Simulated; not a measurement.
# Loss of H2: C3H4F4 → C3H2F4 + H2

Gas-phase species: C3H4F4 `CC(F)C(F)(F)F`, singlet; C3H2F4 (2,3,3,3-tetrafluoropropene) `C=C(F)C(F)(F)F`, singlet; H2, singlet. This is a balance of energies; it says nothing on the path, which may need atoms to shift.

Shapes, held fixed at every level: PBE0-D4/def2-TZVP. Programs: an electronic-structure code. The zero-point and thermal change to 298 K, harmonic and unscaled (PBE0-D4/def2-TZVP), is -28.5 kJ/mol.

| level | kind | ΔH(298 K) (kJ/mol) | less CCSD(T)/CBS estimate |
| --- | --- | --- | --- |
| r2SCAN-D4/def2-TZVPP | meta-GGA | +146.8 | -1.0 |
| B3LYP-D4/def2-TZVPP | global hybrid | +137.1 | -10.7 |
| BHLYP-D4/def2-TZVPP | global hybrid | +156.1 | +8.3 |
| wB97M-V/def2-TZVPP | range-separated hybrid | +149.3 | +1.5 |
| wB97X-V/def2-TZVPP | range-separated hybrid | +158.2 | +10.4 |
| MP2/def2-TZVPP | perturbation theory | +150.8 | +3.0 |
| CCSD(T)/def2-TZVPP | coupled cluster or CI | +146.2 | -1.6 |
| CCSD(T)/CBS estimate | coupled cluster or CI | +147.8 | 0.0 |

The highest level, CCSD(T)/CBS estimate, gives ΔH(298 K) = +147.8 kJ/mol; the levels span +137.1 to +158.2. The column of differences is taken from that level and isn't an error. No measured value is set beside it here. The CBS estimate extrapolates MP2 from def2-TZVPP and def2-QZVPP and adds CCSD(T) − MP2 in the triple-zeta set, cores frozen; for H2 it overshoots the exact energy by about 1 mEh.

Timing: 24 timed runs behind this (inputs of 2 to 11 atoms) took 0.1 s to 9.3 min of wall time each (median 4.7 s), on 2 to 4 threads of Arm Neoverse V1 (where recorded). Among them: CCSD(T)/def2-QZVPP single point (2 atoms), 0.15 s on 2 threads; CCSD(T)/def2-TZVPP single point (3 runs, 2 to 11 atoms), 0.1 s to 9.3 min each on 2 to 4 threads. Each time covers all that its run computed. Some hosts were shared, so the times are rough. The program was a development build.
